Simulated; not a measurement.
All-electron atom: the nobelium ion No58+ in [Kr] 4d8 (the NIST ground configuration).

Calculated with a radial shooting solver on a logarithmic mesh with Libxc functionals: Dirac Kohn-Sham, BLYP, spin-unpolarised, spherical densities, point nucleus; open shells fill j = l - 1/2 first.

Energy parts (hartree):
| part | energy |
|---|---|
| total | -34242.1270 |
| kinetic | 45925.6526 |
| electron-nucleus | -86346.4607 |
| Hartree | 6630.8677 |
| exchange-correlation | -452.1866 |

Orbitals (lengths in bohr, moments of r in powers of bohr; <r^-3> diverges for s and p1/2; r(90%) holds 90 % of the orbital's charge):
| orbital | occ. | eigenvalue (hartree) | <r^2> | r(90%) | <r^4> | <r^-3> |
|---|---|---|---|---|---|---|
| 1s1/2 | 2 | -5629.674 | 0.0001915 | 0.0217 | 1.095e-07 | - |
| 2s1/2 | 2 | -1188.996 | 0.002772 | 0.0762 | 0.00001402 | - |
| 2p1/2 | 2 | -1153.219 | 0.001863 | 0.0654 | 7.756e-06 | - |
| 2p3/2 | 4 | -914.2121 | 0.003017 | 0.0809 | 0.00001793 | 51790 |
| 3s1/2 | 2 | -393.3390 | 0.01779 | 0.184 | 0.0004810 | - |
| 3p1/2 | 2 | -377.5979 | 0.01580 | 0.176 | 0.0003994 | - |
| 3p3/2 | 4 | -319.8714 | 0.02149 | 0.203 | 0.0007164 | 13820 |
| 3d3/2 | 4 | -296.9044 | 0.01586 | 0.181 | 0.0004363 | 2476 |
| 3d5/2 | 6 | -285.9608 | 0.01732 | 0.188 | 0.0005101 | 1785 |
| 4s1/2 | 2 | -177.8053 | 0.07249 | 0.361 | 0.007366 | - |
| 4p1/2 | 2 | -170.7041 | 0.07034 | 0.358 | 0.007072 | - |
| 4p3/2 | 4 | -151.8936 | 0.08839 | 0.399 | 0.01102 | 4707 |
| 4d3/2 | 4 | -141.5211 | 0.08144 | 0.389 | 0.009739 | 846.9 |
| 4d5/2 | 4 | -137.9381 | 0.08620 | 0.400 | 0.01085 | 597.7 |

The highest occupied level is 4d5/2 at -3753.5 eV. For comparison, the ionisation energy in NIST's Atomic Spectra Database is 3790 eV (theoretical). In exact Kohn-Sham theory the highest level is minus the ionisation energy, but local and semilocal functionals leave it too shallow, through self-interaction and a potential that decays too fast; potentials with the right tail come closer.

Beside tabulated values, note that spin-unpolarised runs miss the spin-polarisation part of the exchange energy of open shells.

Cost: the calculation behind this took 0.12 s on one thread (processor not recorded).
